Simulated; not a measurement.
# Which is lower?

The two ends of one reaction step of CH4O2Si, closed shell (PBE0-D4/def2-TZVP).

A:

```xyz
8
angstrom
Si -0.8814 -0.6669 -0.3668
H 1.4831 0.8431 -0.4405
H -0.1743 -0.5549 -1.6688
H -2.2362 -0.0798 -0.4548
H -0.9451 -2.0774 0.0740
O -0.0235 0.1915 0.7817
C 1.1135 0.8789 0.6008
O 1.6639 1.4654 1.4745
```

B:

Si1  (-0.611, -0.675, -1.115)
H2  (0.569, 0.215, -0.958)
H3  (-0.690, -1.124, -2.529)
H4  (-1.842, 0.071, -0.758)
H5  (-0.458, -1.854, -0.227)
O6  (0.014, 0.591, 2.114)
C7  (1.011, 1.122, 1.862)
O8  (2.007, 1.653, 1.612)
(Å)

Basis: def2-TZVPP; cores frozen in the correlated methods. B3LYP uses VWN-RPA correlation.

(1) Which structure is lower at CCSD(T), and by how much? (Judge from chemistry; the value comes from the calculation.)

The T1 diagnostic stays at or below 0.016.

## Answers

(1) The calculation gives: A, by 0.402 eV (electronic energy, against the other). By their contacts, A is CH₄O₂Si ([O][CH][O][SiH3]) and B is a complex of SiH₄ + CO₂.

All methods give the same order:

| method | E(B) − E(A) (eV) |
| --- | --- |
| SPW92 | 0.710 |
| PBE-D4 | 0.334 |
| BLYP-D4 | 0.275 |
| r2SCAN-D4 | 0.401 |
| B97M-V | 0.334 |
| PBE0-D4 | 0.461 |
| B3LYP-D4 | 0.401 |
| r2SCAN0-D4 | 0.509 |
| BHLYP-D4 | 0.552 |
| CAM-B3LYP-D4 | 0.516 |
| wB97X-V | 0.475 |
| wB97M-V | 0.481 |
| B2PLYP | 0.358 |
| PBE-QIDH | 0.490 |
| RPA on PBE | 0.299 |
| HF | 0.357 |
| MP2 | 0.370 |
| CCSD | 0.444 |
| CCSD(T) | 0.402 |

Labels in which every atom is bracketed show which atoms are joined, not bond orders.

For scale, one of the runs: CCSD(T)/def2-TZVPP, 191 basis functions, launched by `dft run in.yaml --threads 2 --pin off --events-out ev --progress --plain --max-ram 4352MiB`. The run took 55 s on 2 CPU threads of an Arm Neoverse V1 (shared host), with 2.1 GiB of host memory at its peak.
